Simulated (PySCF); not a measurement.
**What settings do to a single point of [Ra(H2O)2]2+**

The sound run of [Ra(H2O)2]2+ (singlet) uses PySCF 2.14.0, RKS PBE, Ra CRENBL with ECP78, O def2-SVP, H def2-SVP; non-relativistic Hamiltonian with scalar-relativistic core potentials where named; density fitting; no spin-orbit coupling, grid (50, 194), threshold 1e-8 Eh and 55 cycles, at the relaxed geometry:

```xyz
7

Ra    0.0000    0.0000    0.0000
O     0.0000    0.0000    2.7404
H     0.5413    0.5413    3.3564
H    -0.5413   -0.5413    3.3564
O     0.0000    0.0000   -2.7404
H     0.5413   -0.5413   -3.3564
H    -0.5413    0.5413   -3.3564
```

There Ra1 has a Mulliken charge of 1.65 e and the dipole about the centre of mass is 0.00 D. Each run below changes one thing and starts from free metal ions and neutral atoms unless it says otherwise; with 55 cycles, smearing, a level shift and second-order steps follow where DIIS fails, and their cycles count. Energy shifts count from the sound run.

| change | outcome | cycles | energy shift (eV) | largest force component (eV/Å) | charge on Ra1 (e) | dipole about the centre of mass (D) |
| --- | --- | --- | --- | --- | --- | --- |
| all coordinates × 1.05 | converged | 8 | 0.28 | 1.89 | 1.67 | 0.00 |

Q: One further run converged with energy shift (eV) -0.0476, largest force component (eV/Å) 2.80, charge on Ra1 (e) 1.67, dipole about the centre of mass (D) 0.00. Which change was it?
A. start from the bare core Hamiltonian, limit 59 cycles
B. grid (15, 26)
C. threshold 0.0001

A: B.

Q: And the other changes listed?

A: 
```csv
change,outcome,cycles,energy shift (eV),largest force component (eV/Å),charge on Ra1 (e),dipole about the centre of mass (D)
"start from the bare core Hamiltonian, limit 59 cycles",converged,12,0.0000,0.00,1.65,0.00
threshold 0.0001,converged,5,0.0001,0.01,1.65,0.00
```

Unsound on purpose, so not properties of the compound: grid (15, 26).

Forces carry noise of the integration grid, about 0.01 to 0.03 eV/Å.

A frequency check found unstable modes (2, the lowest at -37 cm⁻¹), so the relaxed geometry is a saddle point, or these are noise.

Time and hardware: 6 timed runs behind this (inputs of 7 atoms) took 1.2 to 11 s of wall time each (median 2 s), on 2 threads of Arm Neoverse V2. The hosts were shared with other jobs.
